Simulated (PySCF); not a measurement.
Isomers of C3H11ClSi3.

All values: B3LYP/def2-SVPD (PySCF) at GFN2-xTB geometries, gas phase, one conformer each. Core orbitals are frozen in the response; Δα² is half the sum of the squared differences of the principal polarisabilities.

**Question.** Rank by dipole moment, highest first.
A. `[SiH3:1]/[CH:2]=[C:3](\[Cl:4])[SiH2:5][CH2:6][SiH3:7]` with C2–C3–Si5–C6 -118°, C3–Si5–C6–Si7 59°
B. `[CH2:1]=[CH:2][CH2:3][Si@H:4]([SiH3:5])[SiH2:6][Cl:7]` with C1–C2–C3–Si4 -105°, C2–C3–Si4–Si5 -60°, C3–Si4–Si6–Cl7 162°
C. `[SiH3:1][CH2:2][C@@H:3]1[CH2:4][Si@@H:5]([Cl:6])[SiH2:7]1` with Si1–C2–C3–C4 -174°, C2–C3–C4–Si5 -140°, C3–C4–Si5–Cl6 -105°, C4–Si5–Si7–C3 -9°, C2–C3–Si7–Si5 135°
D. `[SiH3:1][C@@H:2]1[CH2:3][CH2:4][Si@@H:5]1[SiH2:6][Cl:7]` with C4–Si5–Si6–Cl7 174°, Si1–C2–C3–C4 -109°, C2–C3–C4–Si5 -13°, C3–C4–Si5–Si6 129°, Si1–C2–Si5–C4 107°
E. `[CH2:1]=[C:2]([CH3:3])[SiH2:4][Si@H:5]([SiH3:6])[Cl:7]` with C1–C2–Si4–Si5 -1°, C2–Si4–Si5–Si6 -64°
F. `[Cl:1][CH:2]1[SiH2:3][CH2:4][SiH2:5][CH2:6][SiH2:7]1` with Cl1–C2–Si3–C4 67°, C2–Si3–C4–Si5 53°, Si3–C4–Si5–C6 -56°, C4–Si5–C6–Si7 56°

**Answer.** E (2.14 D), D (1.92 D), B (1.76 D), C (1.49 D), A (1.28 D), F (1.07 D).

**Question.** Rank by polarisability anisotropy Δα, lowest first.
A. `[Cl:1][CH2:2][SiH:3]1[SiH2:4][CH2:5][CH2:6][SiH2:7]1` with Cl1–C2–Si3–Si4 -50°, C2–Si3–Si4–C5 108°, Si3–Si4–C5–C6 38°, Si4–C5–C6–Si7 -56°, C5–C6–Si7–Si3 41°
B. `[SiH3:1][C@@H:2]1[CH2:3][CH2:4][Si@@H:5]1[SiH2:6][Cl:7]` with C4–Si5–Si6–Cl7 174°, Si1–C2–C3–C4 -109°, C2–C3–C4–Si5 -13°, C3–C4–Si5–Si6 129°, Si1–C2–Si5–C4 107°
C. `[CH2:1]=[C:2]([CH3:3])[SiH2:4][Si@H:5]([SiH3:6])[Cl:7]` with C1–C2–Si4–Si5 -1°, C2–Si4–Si5–Si6 -64°
D. `[CH2:1]=[CH:2][CH2:3][Si@H:4]([SiH3:5])[SiH2:6][Cl:7]` with C1–C2–C3–Si4 -105°, C2–C3–Si4–Si5 -60°, C3–Si4–Si6–Cl7 162°
E. `[SiH3:1][CH2:2][C@@H:3]1[CH2:4][Si@@H:5]([Cl:6])[SiH2:7]1` with Si1–C2–C3–C4 -174°, C2–C3–C4–Si5 -140°, C3–C4–Si5–Cl6 -105°, C4–Si5–Si7–C3 -9°, C2–C3–Si7–Si5 135°
F. `[SiH3:1]/[CH:2]=[C:3](\[Cl:4])[SiH2:5][CH2:6][SiH3:7]` with C2–C3–Si5–C6 -118°, C3–Si5–C6–Si7 59°

**Answer.** A (2.42 Å³), F (4.97 Å³), B (5.21 Å³), C (6.48 Å³), E (7.39 Å³), D (7.82 Å³).

All values together:

```json
{"SMILES": "[SiH3]C[C@@H]1C[Si@H](Cl)[SiH2]1", "μ (D)": "1.39", "HOMO (eV)": "-7.44", "LUMO (eV)": "-0.77", "α (Å³)": "19.53", "Δα (Å³)": "7.66"}
{"SMILES": "[SiH3]C[C@@H]1C[Si@@H](Cl)[SiH2]1", "μ (D)": "1.49", "HOMO (eV)": "-7.42", "LUMO (eV)": "-0.82", "α (Å³)": "19.50", "Δα (Å³)": "7.39"}
{"SMILES": "ClC1[SiH2]C[SiH2]C[SiH2]1", "μ (D)": "1.07", "HOMO (eV)": "-7.58", "LUMO (eV)": "-0.36", "α (Å³)": "18.39", "Δα (Å³)": "2.31"}
{"SMILES": "C=CC[Si@H]([SiH3])[SiH2]Cl", "μ (D)": "1.76", "HOMO (eV)": "-7.02", "LUMO (eV)": "-1.07", "α (Å³)": "20.72", "Δα (Å³)": "7.82"}
{"SMILES": "[SiH3]/C=C(\\Cl)[SiH2]C[SiH3]", "μ (D)": "1.28", "HOMO (eV)": "-7.44", "LUMO (eV)": "-1.30", "α (Å³)": "19.57", "Δα (Å³)": "4.97"}
{"SMILES": "[SiH3][C@@H]1CC[Si@H]1[SiH2]Cl", "μ (D)": "1.33", "HOMO (eV)": "-7.55", "LUMO (eV)": "-1.13", "α (Å³)": "19.44", "Δα (Å³)": "4.90"}
{"SMILES": "ClC[SiH]1[SiH2]CC[SiH2]1", "μ (D)": "1.21", "HOMO (eV)": "-7.33", "LUMO (eV)": "-1.00", "α (Å³)": "19.55", "Δα (Å³)": "2.42"}
{"SMILES": "C=C(C)[SiH2][Si@H]([SiH3])Cl", "μ (D)": "2.14", "HOMO (eV)": "-7.56", "LUMO (eV)": "-1.17", "α (Å³)": "20.40", "Δα (Å³)": "6.48"}
{"SMILES": "[SiH3]/C=C(/Cl)[SiH2]C[SiH3]", "μ (D)": "1.00", "HOMO (eV)": "-7.40", "LUMO (eV)": "-1.43", "α (Å³)": "19.54", "Δα (Å³)": "4.48"}
{"SMILES": "[SiH3][C@@H]1CC[Si@@H]1[SiH2]Cl", "μ (D)": "1.92", "HOMO (eV)": "-7.56", "LUMO (eV)": "-1.06", "α (Å³)": "19.21", "Δα (Å³)": "5.21"}
```

Conformers: `[SiH3:1][CH2:2][C@@H:3]1[CH2:4][Si@H:5]([Cl:6])[SiH2:7]1` with Si1–C2–C3–C4 -173°, C2–C3–C4–Si5 -144°, C3–C4–Si5–Cl6 135°, C4–Si5–Si7–C3 -11°, C2–C3–Si7–Si5 137°; `[SiH3:1][CH2:2][C@@H:3]1[CH2:4][Si@@H:5]([Cl:6])[SiH2:7]1` with Si1–C2–C3–C4 -174°, C2–C3–C4–Si5 -140°, C3–C4–Si5–Cl6 -105°, C4–Si5–Si7–C3 -9°, C2–C3–Si7–Si5 135°; `[Cl:1][CH:2]1[SiH2:3][CH2:4][SiH2:5][CH2:6][SiH2:7]1` with Cl1–C2–Si3–C4 67°, C2–Si3–C4–Si5 53°, Si3–C4–Si5–C6 -56°, C4–Si5–C6–Si7 56°; `[CH2:1]=[CH:2][CH2:3][Si@H:4]([SiH3:5])[SiH2:6][Cl:7]` with C1–C2–C3–Si4 -105°, C2–C3–Si4–Si5 -60°, C3–Si4–Si6–Cl7 162°; `[SiH3:1]/[CH:2]=[C:3](\[Cl:4])[SiH2:5][CH2:6][SiH3:7]` with C2–C3–Si5–C6 -118°, C3–Si5–C6–Si7 59°; `[SiH3:1][C@@H:2]1[CH2:3][CH2:4][Si@H:5]1[SiH2:6][Cl:7]` with C4–Si5–Si6–Cl7 72°, Si1–C2–C3–C4 -139°, C2–C3–C4–Si5 13°, C3–C4–Si5–Si6 -128°, Si1–C2–Si5–C4 132°; `[Cl:1][CH2:2][SiH:3]1[SiH2:4][CH2:5][CH2:6][SiH2:7]1` with Cl1–C2–Si3–Si4 -50°, C2–Si3–Si4–C5 108°, Si3–Si4–C5–C6 38°, Si4–C5–C6–Si7 -56°, C5–C6–Si7–Si3 41°; `[CH2:1]=[C:2]([CH3:3])[SiH2:4][Si@H:5]([SiH3:6])[Cl:7]` with C1–C2–Si4–Si5 -1°, C2–Si4–Si5–Si6 -64°; `[SiH3:1]/[CH:2]=[C:3](/[Cl:4])[SiH2:5][CH2:6][SiH3:7]` with C2–C3–Si5–C6 105°, C3–Si5–C6–Si7 -62°; `[SiH3:1][C@@H:2]1[CH2:3][CH2:4][Si@@H:5]1[SiH2:6][Cl:7]` with C4–Si5–Si6–Cl7 174°, Si1–C2–C3–C4 -109°, C2–C3–C4–Si5 -13°, C3–C4–Si5–Si6 129°, Si1–C2–Si5–C4 107°.

Timing: 10 timed runs behind this (TDDFT B3LYP/def2-SVPD; inputs of 18 atoms) took 59 s to 1.8 min of wall time each (median 1.7 min), on one thread of various Arm Neoverse and Intel Xeon processors. The hosts were shared, so the times are rough.
